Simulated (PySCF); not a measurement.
Isomers of C8H11F3, mass 164.081 u with the commonest isotopes. Theory: PBE0/pcSseg-1 in PySCF (dipole) on a GFN2-xTB geometry, gas phase. One conformer each, none proved a minimum here; rigid rotors.

Problem. Order these by rotational constant C, largest first.
A. `[CH2:1]=[CH:2][C:3]([F:4])([F:5])[CH2:6]/[CH:7]=[C:8](/[CH3:9])[CH2:10][F:11]` with C1–C2–C3–F4 135°, C2–C3–C6–C7 59°, C3–C6–C7–C8 -114°, C7–C8–C10–F11 55°
B. `[CH2:1]=[C:2]1[CH2:3][C@@H:4]([C:5]([F:6])([F:7])[F:8])[C@@H:9]1[CH2:10][CH3:11]` with C4–C9–C10–C11 74°
C. `[CH2:1]=[C:2]([C:3]([F:4])=[C:5]([F:6])[F:7])[C:8]([CH3:9])([CH3:10])[CH3:11]` with C1–C2–C3–F4 -136°
D. `[F:1][CH:2]([F:3])[C@@H:4]1[CH:5]=[CH:6][C@H:7]([F:8])[CH2:9][CH2:10][CH2:11]1` with F1–C2–C4–C5 68°, C2–C4–C5–C6 176°, C5–C6–C7–F8 -176°, C6–C7–C9–C10 -79°, C7–C9–C10–C11 67°
E. `[CH3:1][CH2:2][C@:3]12[CH2:4][C@:5]([C:6]([F:7])([F:8])[F:9])([CH2:10]1)[CH2:11]2` with C1–C2–C3–C4 61°

Solution. A (659.3 MHz), B (642.9 MHz), C (629.0 MHz), E (598.2 MHz), D (528.5 MHz).

Problem. Order these by rotational constant A, largest first.
A. `[CH3:1][CH2:2][C@:3]12[CH2:4][C@:5]([C:6]([F:7])([F:8])[F:9])([CH2:10]1)[CH2:11]2` with C1–C2–C3–C4 61°
B. `[CH2:1]=[CH:2][C:3]([F:4])([F:5])[CH2:6]/[CH:7]=[C:8](/[CH3:9])[CH2:10][F:11]` with C1–C2–C3–F4 135°, C2–C3–C6–C7 59°, C3–C6–C7–C8 -114°, C7–C8–C10–F11 55°
C. `[CH2:1]=[C:2]([C:3]([F:4])=[C:5]([F:6])[F:7])[C:8]([CH3:9])([CH3:10])[CH3:11]` with C1–C2–C3–F4 -136°
D. `[F:1][CH:2]([F:3])[C@@H:4]1[CH:5]=[CH:6][C@H:7]([F:8])[CH2:9][CH2:10][CH2:11]1` with F1–C2–C4–C5 68°, C2–C4–C5–C6 176°, C5–C6–C7–F8 -176°, C6–C7–C9–C10 -79°, C7–C9–C10–C11 67°
E. `[F:1][C:2]([F:3])([F:4])[CH2:5][C@H:6]1[C@@H:7]2[CH2:8][CH2:9][C@H:10]1[CH2:11]2` with C2–C5–C6–C7 82°
F. `[CH2:1]=[C:2]1[CH2:3][C@@H:4]([C:5]([F:6])([F:7])[F:8])[C@@H:9]1[CH2:10][CH3:11]` with C4–C9–C10–C11 74°

Solution. A (2632 MHz), E (2509 MHz), D (2288 MHz), C (1830 MHz), B (1603 MHz), F (1413 MHz).

Problem. Order these by rotational constant B, largest first.
A. `[F:1][C:2]([F:3])([F:4])[CH2:5][C@H:6]1[C@@H:7]2[CH2:8][CH2:9][C@H:10]1[CH2:11]2` with C2–C5–C6–C7 82°
B. `[CH2:1]=[C:2]([C:3]([F:4])=[C:5]([F:6])[F:7])[C:8]([CH3:9])([CH3:10])[CH3:11]` with C1–C2–C3–F4 -136°
C. `[CH2:1]=[C:2]1[CH2:3][C@@H:4]([C:5]([F:6])([F:7])[F:8])[C@@H:9]1[CH2:10][CH3:11]` with C4–C9–C10–C11 74°
D. `[CH2:1]=[CH:2][C:3]([F:4])([F:5])[CH2:6]/[CH:7]=[C:8](/[CH3:9])[CH2:10][F:11]` with C1–C2–C3–F4 135°, C2–C3–C6–C7 59°, C3–C6–C7–C8 -114°, C7–C8–C10–F11 55°
E. `[CH3:1][CH2:2][C@:3]12[CH2:4][C@:5]([C:6]([F:7])([F:8])[F:9])([CH2:10]1)[CH2:11]2` with C1–C2–C3–C4 61°
F. `[F:1][CH:2]([F:3])[C@@H:4]1[CH:5]=[CH:6][C@H:7]([F:8])[CH2:9][CH2:10][CH2:11]1` with F1–C2–C4–C5 68°, C2–C4–C5–C6 176°, C5–C6–C7–F8 -176°, C6–C7–C9–C10 -79°, C7–C9–C10–C11 67°

Solution. C (904.5 MHz), B (728.6 MHz), D (693.1 MHz), A (632.0 MHz), E (611.0 MHz), F (597.6 MHz).

```
                          SMILES  point group  Ia (u·Å²)  Ib (u·Å²)  Ic (u·Å²)      κ  μa (D)  μb (D)  μc (D)
     FC(F)[C@@H]1C=C[C@H](F)CCC1           C1     220.88     845.69     956.21  -0.92    0.02    0.14    0.62
   CC[C@]12C[C@](C(F)(F)F)(C1)C2           Cs     192.00     827.20     844.82  -0.99    3.10    0.34    0.00
  C=C1C[C@@H](C(F)(F)F)[C@@H]1CC           C1     357.60     558.75     786.13  -0.32    2.14    0.06    0.89
           C=CC(F)(F)C/C=C(/C)CF           C1     315.26     729.11     766.54  -0.93    3.54    0.72    0.02
         C=C(C(F)=C(F)F)C(C)(C)C           C1     276.19     693.61     803.47  -0.83    1.74    0.94    0.01
FC(F)(F)C[C@H]1[C@@H]2CC[C@H]1C2           C1     201.46     799.64     810.37  -0.99    2.19    1.15    0.25
```

Timing: 6 timed runs behind this (PBE0/pcSseg-1 NMR shielding; inputs of 22 atoms) took 45 s to 2.8 min of wall time each (median 93 s), on one thread of Arm Neoverse N1 (where recorded). Some hosts were shared, so the times are rough.
